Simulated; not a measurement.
Rf+, 103 electrons, occupied as [Rn] 5f14 6d0.75 7s2 6f0.25 (fractional occupations, a model configuration). Method: scalar-relativistic Kohn-Sham, r2SCAN, spin-polarised, spherical densities, finite nucleus; open shells are filled with parallel spins first (spin-orbit coupling, left out, can overturn this in heavy ions); meta-GGA in the generalised Kohn-Sham scheme; Fermi nuclear charge, rms radius 5.95 fm (estimated from 0.836 A^(1/3) + 0.57 fm); computed with a radial shooting solver on a logarithmic mesh with Libxc functionals.

Normalised radial functions P(r) = r R(r), r in bohr:

| r | 6p down | 7s up | 7s down |
|---|---|---|---|
| 0.0006945 | 0.0022 | 0.0302 | 0.0294 |
| 0.001187 | 0.0050 | 0.0401 | 0.0390 |
| 0.002013 | 0.0111 | 0.0500 | 0.0488 |
| 0.00344 | 0.0248 | 0.0563 | 0.0548 |
| 0.00588 | 0.0531 | 0.0498 | 0.0485 |
| 0.01005 | 0.1040 | 0.0180 | 0.0175 |
| 0.01718 | 0.1696 | -0.0412 | -0.0402 |
| 0.02936 | 0.1805 | -0.0815 | -0.0795 |
| 0.05017 | 0.0019 | -0.0065 | -0.0063 |
| 0.08575 | -0.2541 | 0.1133 | 0.1104 |
| 0.1466 | 0.0304 | -0.0502 | -0.0490 |
| 0.2505 | 0.3217 | -0.0959 | -0.0935 |
| 0.4247 | -0.4414 | 0.2187 | 0.2131 |
| 0.726 | 0.0605 | -0.2135 | -0.2082 |
| 1.241 | 0.9868 | -0.1274 | -0.1228 |
| 2.121 | 0.4959 | 0.5919 | 0.5808 |
| 3.625 | 0.0606 | 0.5226 | 0.5286 |
| 6.195 | 0.0013 | 0.0940 | 0.1010 |
| 10.59 | 0.0000 | 0.0023 | 0.0024 |
| 18.1 | 0.0000 | 0.0000 | 0.0000 |
| 30.93 | 0.0000 | 0.0000 | 0.0000 |

6p down: eigenvalue -44.332 eV, 4 radial nodes at r = 0.0504, 0.143, 0.322, 0.709 bohr, <r> = 1.45 bohr, 90 % of the charge inside 2.09 bohr. 7s up: eigenvalue -14.003 eV, 6 radial nodes at r = 0.0121, 0.0514, 0.133, 0.288, 0.598, 1.36 bohr, <r> = 2.97 bohr, 90 % of the charge inside 4.27 bohr. 7s down: eigenvalue -13.552 eV, 6 radial nodes at r = 0.0121, 0.0514, 0.133, 0.288, 0.598, 1.36 bohr, <r> = 3.02 bohr, 90 % of the charge inside 4.35 bohr.

The run behind this took 0.5 s of wall time on one thread (processor not recorded).
